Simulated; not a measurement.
Reactions of C5H12O, SMILES `CC(C)C(C)O`.

Calculated with an electronic-structure code (gas phase, PBE0-D4/def2-TZVP geometries, no zero-point term in ΔE). CBS: MP2 limit from def2 TZ/QZ plus the TZ coupled-cluster correction, frozen cores. This one scheme is used for every species. For Ga, Ge outer-core shells are correlated without core-valence functions, which leaves a few kJ/mol of doubt a bond. Scalar relativity is left out up to krypton. One conformer a species, not always the lowest.

(1) Order these by ΔE at CCSD(T)/CBS, lowest first. (Estimate.)
A. `CC(C)C(C)O` + H–F → `CC(O)F` + `CCC`
B. `CC(C)C(C)O` + `C[NH][GeH]([OH])[Cl]` → `C[NH][GeH]([Cl])[O]C` + `CCC(C)O`
C. `CC(C)C(C)O` + H₂S → `CC(O)S` + `CCC`
D. `CC(C)C(C)O` + `[OH][Ga]([SH])[SH]` → `C[O][Ga]([SH])[SH]` + `CC(C)CO`
E. `CC(C)C(C)O` + `[OH][Ge][F]` → `CC(C)[O][Ge][F]` + `CCO`

Largest T1 diagnostic: 0.015, for `[OH][Ge][F]`.

Answers

(1) A (+0.13 eV), C (+0.25 eV), E (+0.51 eV), B (+0.63 eV), D (+0.74 eV).

Wall-clock times of runs on species here: PBE0-D4/def2-TZVP vibrational analysis (9 runs), 1.2 s to 3.9 min each. They ran on 2 to 4 threads of Intel Xeon 6975P-C or Intel Xeon at 2.5 GHz (where recorded). Some shared hosts; development build.
